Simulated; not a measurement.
Reactions of CH4BFN2 (`N=C(N)BF`).

Program: an electronic-structure code. Geometries: PBE0-D4/def2-TZVP. ΔE: electronic, gas phase. CCSD(T)/CBS is the MP2 limit (def2-TZVPP, def2-QZVPP) plus CCSD(T) − MP2 in def2-TZVPP, frozen cores. This one scheme is used for every species. Each species was taken in one conformer, which may not be the lowest.

Order these by ΔE at CCSD(T)/CBS, lowest first. (Best estimate.)
A. `N=C(N)BF` + H₂S → `N=C(N)S` + `BF`
B. `N=C(N)BF` + `CCN` → `NBF` + `CCC(=N)N`
C. `N=C(N)BF` + `N#C[SiH2]Cl` → `N#CBF` + `N=C(N)[SiH2]Cl`

B (-1.83 eV), C (+0.13 eV), A (+0.47 eV).

Largest T1 diagnostic: 0.015, for `N#CBF`.

Wall-clock times of runs on species here: PBE0-D4/def2-TZVP vibrational analysis (8 runs), 2.1 s to 2 min each. They ran on 2 to 4 threads of AMD EPYC 7B13 or Intel Xeon 6975P-C (where recorded). Some shared hosts; development build.
